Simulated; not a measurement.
CH3N2S, charge -1, singlet, geometry from GFN2-xTB (a state made from the parent by changing its charge) (a gas-phase anion, which may not be bound at this level); B97M-V/3-21G run with an electronic-structure code.

The program was given this input:
Input:
```yaml
crystal:
  periodic: [false, false, false]
  atoms:
    - {symbol: N, position_ang: [0.91593820, -1.01982025, 0.87564826]}
    - {symbol: C, position_ang: [0.03254071, -0.30981541, 0.26927437]}
    - {symbol: N, position_ang: [-1.30698194, -0.64004469, 0.52338340]}
    - {symbol: S, position_ang: [0.25125975, 1.00873979, -0.79375255]}
    - {symbol: H, position_ang: [1.85824927, -0.67763911, 0.69333554]}
    - {symbol: H, position_ang: [-1.41986191, -1.59427313, 0.84109213]}
    - {symbol: H, position_ang: [-1.91648140, -0.38997733, -0.24325456]}
basis:
  gaussian:
    orbitals: 3-21G.json
hamiltonian:
  xc: {name: B97M-V}
total_charge: -1
```
The basis file holds 3-21G in the JSON format of the Basis Set Exchange.

Q: Write the output that the program gives for this input, abridged.

A: 
```
Functional definition: B97M-V
587 factors; integrals over basis functions are off by at most 9.2e-4 eV
mean field evaluation 1: about -14819.5734 eV, gradient 3.3e1 eV
mean field evaluation 2: about -14814.3502 eV, gradient 5.9e1 eV
mean field evaluation 4: about -14822.0735 eV, gradient 3.4e0 eV
mean field evaluation 8: about -14822.0834 eV, gradient 5.4e-2 eV
mean field -14822.08336079 eV, -544.7015167400 hartree, gradient 3.6e-5 eV, S^2 0.000000; 0 other end points of the search recorded, 0 dependent functions left out
reference -14822.08339074 eV, -544.7015178409 hartree; 20, 20 occupied and 26, 26 virtual orbitals, 587 factors
Total energy: -14822.08339074 eV, -544.7015178409 hartree
```
